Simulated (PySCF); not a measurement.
Caution: the restricted solution is unstable towards spin-unrestricted or complex orbitals, so a lower solution exists.

```xyz
3

C     -1.3346    -0.0020     0.0000
N     -0.0991     0.0026     0.0000
S      1.4337    -0.0006     0.0000
```

Charge 1, multiplicity 1.

Task: Give the Mulliken and meta-Löwdin atomic charges from B3LYP-D3(BJ)/def2-TZVP (PySCF).

Result: 
```tsv
atom	Mulliken (e)	meta-Löwdin (e)
C1	0.27	0.29
N2	0.07	-0.14
S3	0.67	0.85
```
